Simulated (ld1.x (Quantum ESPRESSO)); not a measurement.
Cutoff test, nitrogen, ultrasoft

```
Element                 : N (Z = 7)
Generator               : ld1.x (Quantum ESPRESSO) 7.5
Type                    : ultrasoft
Functional              : PBEsol
Relativity              : non-relativistic
Frozen core             : [He]
Valence charge          : 5
Reference configuration : 2s2 2p1 (charge +2)
Partial waves           : 2s (bound): rcut 0.80, rcutus 0.95 bohr; 2s channel at -2.75 Ry: rcut 0.80, rcutus 0.95 bohr; 2p (bound): rcut 2.00, rcutus 2.50 bohr; 2p channel at 2 Ry: rcut 2.00, rcutus 2.50 bohr
Local potential         : all-electron potential smoothed inside 1.15 bohr (lloc = -1)
Core correction         : a·sin(br)/r model core, default radius (core density twice the valence density)
Augmentation charge     : PSQ, radius 0.70 bohr
```

The pseudo-atom Hamiltonian at the reference potential is diagonalised in spherical Bessel functions j_l(qr) that vanish at 20 bohr, with q² up to the cutoff. All-electron valence levels (Ry): 2s -3.5961, 2p -2.7464.

Q: How do the lowest levels (Ry) of each channel move with the cutoff, and are there ghosts?

A:

```tsv
cutoff (Ry)	s #1	p #1	d #1	d #2	f #1	f #2	Σ f·Δε (mRy)
8	-3.5644	-2.6739	-0.5748	-0.2895	-0.2591	-0.1444	135.9
10	-3.5802	-2.7354	-0.5787	-0.2910	-0.2591	-0.1444	42.9
12	-3.5836	-2.7453	-0.5813	-0.2920	-0.2591	-0.1444	26.2
18	-3.5850	-2.7462	-0.5845	-0.2933	-0.2591	-0.1445	22.4
21	-3.5871	-2.7463	-0.5850	-0.2935	-0.2591	-0.1445	18.2
25	-3.5895	-2.7464	-0.5854	-0.2936	-0.2591	-0.1445	13.3
30	-3.5927	-2.7464	-0.5856	-0.2937	-0.2591	-0.1445	6.9
35	-3.5947	-2.7464	-0.5857	-0.2938	-0.2591	-0.1445	2.9
45	-3.5958	-2.7464	-0.5858	-0.2938	-0.2591	-0.1445	0.7
50	-3.5958	-2.7464	-0.5859	-0.2938	-0.2591	-0.1445	0.6
55	-3.5958	-2.7464	-0.5859	-0.2938	-0.2591	-0.1445	0.6
400	-3.5961	-2.7464	-0.5859	-0.2938	-0.2591	-0.1445	0.0
```

Result: no extra level below or beside the all-electron valence levels (s, p, d, f tested); 10 mRy is reached at 30 Ry and 1 mRy at 45 Ry.

Test run stopped at test 4 of 7 (negative rho).

Cost: the run behind this took 0.65 s of wall time on one thread (processor not recorded).
